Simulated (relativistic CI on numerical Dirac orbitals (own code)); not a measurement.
## Electric-dipole lines of Bk XVIII

These numbers are calculated, not measured: Dirac-Coulomb-Breit CI, separate exchange-only KLI orbitals for each configuration, a model potential for QED, unscaled Slater integrals (own radial code, finite nucleus).

Configuration list (outside the closed core [Xe] 4f14): 5d10 6s2, 5d10 6s 6p, 5d10 6s 5f, 5d10 6s 6d, 5d9 6s2 5f, 5d10 6s 6f, 5d10 5f 6d, 5d10 6p 6d, 5d10 6s 6g, 5d10 5f2, 5d9 5f3, 5d10 6p2, 5d9 5f 6p2, 5d10 5f 6p, 5d9 5f2 6p. Double excitations out of closed p, d and f shells are left out; levels of such configurations are missing from the list, as are those of other unlisted configurations, and high levels can miss mixing partners.

```csv
λ vac (nm),Lower,Upper,A (s⁻¹),log gf,S velocity/length
7.1831,5d10 6s2 1S_0 [1],5d9 6s2 5f 1P°_1 [99],7.30e+12,1.23,0.56
16.209,5d10 6s 5f 3F°_4 [5],5d10 6s 6d 3D_3 [40],6.90e+10,0.28,0.84
16.580,5d10 6s 5f 3F°_3 [3],5d10 6s 6d 3D_2 [39],6.64e+10,0.14,0.85
16.915,5d10 6s 6p 3P°_0 [4],5d10 6s 6d 3D_1 [38],1.16e+11,0.17,0.94
16.924,5d10 5f2 3H_5 [11],5d10 5f 6d 3G°_4 [54],5.28e+10,0.31,0.85
16.984,5d10 5f2 3H_6 [15],5d10 5f 6d 3G°_5 [58],6.54e+10,0.49,0.86
17.167,5d10 6s 6p 3P°_1 [6],5d10 6s 6d 3D_2 [39],1.85e+11,0.61,0.99
17.343,5d10 5f2 3H_4 [9],5d10 5f 6d 3G°_3 [46],7.44e+10,0.37,0.84
18.303,5d10 5f 6p 3G_3 [14],5d10 5f 6d 3H°_4 [45],9.51e+10,0.63,0.77
18.442,5d10 5f 6p 3G_4 [24],5d10 5f 6d 3H°_5 [50],9.09e+10,0.71,0.79
21.482,5d10 6s 6p 1P°_1 [16],5d10 6p2 3P_2 [42],1.66e+11,0.76,1.20
21.565,5d10 6s 5f 3F°_2 [2],5d10 5f 6p 3D_1 [31],6.79e+10,0.15,1.38
21.685,5d10 6s 6d 3D_2 [39],5d10 6s 6f 3F°_3 [94],2.18e+11,1.03,0.89
21.827,5d10 6s 6d 3D_1 [38],5d10 6s 6f 3F°_2 [92],1.82e+11,0.81,0.89
21.910,5d10 6s 5f 3F°_4 [5],5d10 5f 6p 1G_4 [34],2.68e+10,0.24,1.57
22.009,5d10 6s 5f 3F°_2 [2],5d10 5f 6p 3F_2 [29],4.82e+10,0.24,1.52
22.032,5d10 6s 5f 3F°_4 [5],5d10 5f 6p 3G_5 [33],6.62e+10,0.72,1.59
22.068,5d10 6s 5f 3F°_3 [3],5d10 5f 6p 3G_4 [30],5.57e+10,0.56,1.60
22.408,5d10 6s 5f 1F°_3 [7],5d10 5f 6p 1G_4 [34],3.22e+10,0.34,1.64
22.411,5d10 6s 5f 3F°_2 [2],5d10 5f 6p 3F_3 [28],2.92e+10,0.19,1.59
22.479,5d10 6s 6d 3D_3 [40],5d10 6s 6f 3F°_4 [96],2.23e+11,1.18,0.91
22.610,5d10 6s 5f 3F°_3 [3],5d10 5f 6p 3F_3 [28],2.82e+10,0.18,1.58
22.633,5d10 6s 5f 1F°_3 [7],5d10 5f 6p 3D_3 [32],3.77e+10,0.31,1.59
22.863,5d10 6s2 1S_0 [1],5d10 6s 6p 1P°_1 [16],7.25e+10,0.23,0.69
23.296,5d10 6s 6p 3P°_2 [8],5d10 6s 6d 1D_2 [41],4.39e+10,0.25,1.34
23.940,5d10 6s 6p 3P°_2 [8],5d10 6s 6d 3D_3 [40],9.42e+10,0.75,0.91
24.636,5d10 6p2 3P_2 [42],5d10 6p 6d 1F°_3 [98],1.78e+11,1.05,0.74
26.304,5d10 5f 6p 3G_4 [30],5d10 5f 6d 3G°_5 [58],4.73e+10,0.73,0.67
26.334,5d10 5f 6p 3F_3 [28],5d10 5f 6d 3G°_4 [54],4.48e+10,0.62,0.65
26.575,5d10 5f 6p 3G_5 [33],5d10 5f 6d 3H°_6 [62],5.46e+10,0.88,0.69
```

Terms are leading LS components. Brackets give the number of a level in order of energy, since labels repeat. The list gives strong lines, with weight on those to low levels, among the lowest 200 of 1393 levels, so that lines to higher ones, which can be the strongest, are missing. Levels whose partners in the same complex of configurations lie outside the list can be far off, and so can their lines. Rates are taken at the computed energies, electric ones in the length gauge. A velocity-to-length ratio far from 1 marks an uncertain rate.

At this charge transitions that keep the count of f electrons are usually good to a few per cent. Terms inside the open d or f shell come out 10 to 20 % too wide with unscaled integrals. Levels that differ in their count of f electrons can be misplaced by several ten thousand cm⁻¹, since the correlation energy of f electrons is missing or only estimated; rates across such gaps can be off by orders of magnitude.

LS names give the leading component of a level, which can be under half, so a name can repeat, a term be missing and a line seem to break the LS rules.

The run behind this needed 4 s of wall time on one thread of Intel Xeon Platinum 8488C (Sapphire Rapids). The host was shared with other jobs.
